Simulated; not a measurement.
Values are calculated unless marked as measured or tabulated.
Sg3+, configuration [Rn] 5f13.5 6d3.5 (fractional occupations, a model configuration). Level of theory: Dirac Kohn-Sham, BLYP, spin-unpolarised, spherical densities, finite nucleus; open shells are shared between the two j in proportion to 2j + 1; Fermi nuclear charge, rms radius 5.97 fm (estimated from 0.836 A^(1/3) + 0.57 fm) (a radial shooting solver on a logarithmic mesh with Libxc functionals).

Unscreened Slater integrals over Kohn-Sham orbitals (cm^-1). Large and small components are both included.

integral          value
F0(6d5/2,6d5/2)   98807
F2(6d5/2,6d5/2)   53000
F4(6d5/2,6d5/2)   35486
F0(6d5/2,6d3/2)  101390
F2(6d5/2,6d3/2)   54212
G2(6d5/2,6d3/2)   54006
G4(6d5/2,6d3/2)   36179
F0(6d5/2,5f7/2)  123120
F2(6d5/2,5f7/2)   36491
F4(6d5/2,5f7/2)   18243
G1(6d5/2,5f7/2)   14524
G3(6d5/2,5f7/2)   12258
G5(6d5/2,5f7/2)  9645.1
F0(6d5/2,5f5/2)  123490
F2(6d5/2,5f5/2)   35566
F4(6d5/2,5f5/2)   17523
G1(6d5/2,5f5/2)   13228
G3(6d5/2,5f5/2)   11411
G5(6d5/2,5f5/2)  9042.6
F0(6d3/2,6d3/2)  104240
F2(6d3/2,6d3/2)   55853
F0(6d3/2,5f7/2)  129120
F2(6d3/2,5f7/2)   40555
G3(6d3/2,5f7/2)   14652
G5(6d3/2,5f7/2)   11423
F0(6d3/2,5f5/2)  129550
F2(6d3/2,5f5/2)   39579
G1(6d3/2,5f5/2)   16352
G3(6d3/2,5f5/2)   13668
F0(5f7/2,5f7/2)  229530
F2(5f7/2,5f7/2)  115620
F4(5f7/2,5f7/2)   76378
F6(5f7/2,5f7/2)   56456
F0(5f7/2,5f5/2)  232480
F2(5f7/2,5f5/2)  117100
F4(5f7/2,5f5/2)   77378
G2(5f7/2,5f5/2)  116820
G4(5f7/2,5f5/2)   77226
G6(5f7/2,5f5/2)   57104
F0(5f5/2,5f5/2)  235540
F2(5f5/2,5f5/2)  118740
F4(5f5/2,5f5/2)   78521

The run behind this took 0.21 s of wall time on one thread (processor not recorded).
